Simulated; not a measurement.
Start from `C[SiH](Cl)CF` and change one atom or group to get `B[SiH](C)Cl`.

PBE0-D4/def2-TZVP geometries, multiplicity 1. Each molecule was computed in one conformer, which needn't be the lowest.

| property | `C[SiH](Cl)CF` |
| --- | --- |
| HOMO–LUMO gap (PBE/def2-TZVPP) / eV | 6.33 |
| size of the dipole moment (B3LYP/def2-TZVPP) / D | 0.71 |
| size of the dipole moment (PBE/def2-TZVPP) / D | 0.74 |
| HOMO energy (B3LYP/def2-TZVPP) / eV | -8.27 |
| size of the dipole moment (ωB97M-V/def2-TZVPP) / D | 0.71 |
| HOMO–LUMO gap (B3LYP/def2-TZVPP) / eV | 8.32 |

Task: What does the change do to each property? (Best estimate.)

Result: the program gave:
```tsv
property	`B[SiH](C)Cl`	shift
HOMO–LUMO gap (PBE/def2-TZVPP) / eV	3.34	-2.99
size of the dipole moment (B3LYP/def2-TZVPP) / D	2.02	1.31
size of the dipole moment (PBE/def2-TZVPP) / D	1.87	1.13
HOMO energy (B3LYP/def2-TZVPP) / eV	-7.81	0.46
size of the dipole moment (ωB97M-V/def2-TZVPP) / D	2.07	1.36
HOMO–LUMO gap (B3LYP/def2-TZVPP) / eV	5.17	-3.15
```

With PBE0 the HOMO rises by 0.48 eV and the LUMO falls by 2.72 eV, so the gap narrows by about 3.20 eV. PBE moves the HOMO by 0.24 eV and ωB97M-V by 0.60 eV. Dipoles are sizes alone; their direction can turn.

B3LYP here is the variant with VWN-RPA as its local correlation; programs differ in this.

Positive LUMOs are unbound, so they and the gaps depend on the basis.

Wall times of runs on species here (10 to 11 atoms): PBE0-D4/def2-TZVPP single point (2 runs), 3.3 to 4.1 s each on 2 to 4 threads; B97M-V/def2-TZVPP single point, 12 s on 2 threads; PBE0-D4/def2-TZVP relaxation (2 runs), 28 to 86 s each on 2 to 4 threads; PBE0-D4/def2-TZVP vibrational analysis, 2.7 min on 2 threads. They ran on Arm Neoverse V2 or Intel Xeon 6975P-C. The hosts were shared with other jobs. The program was a development build.
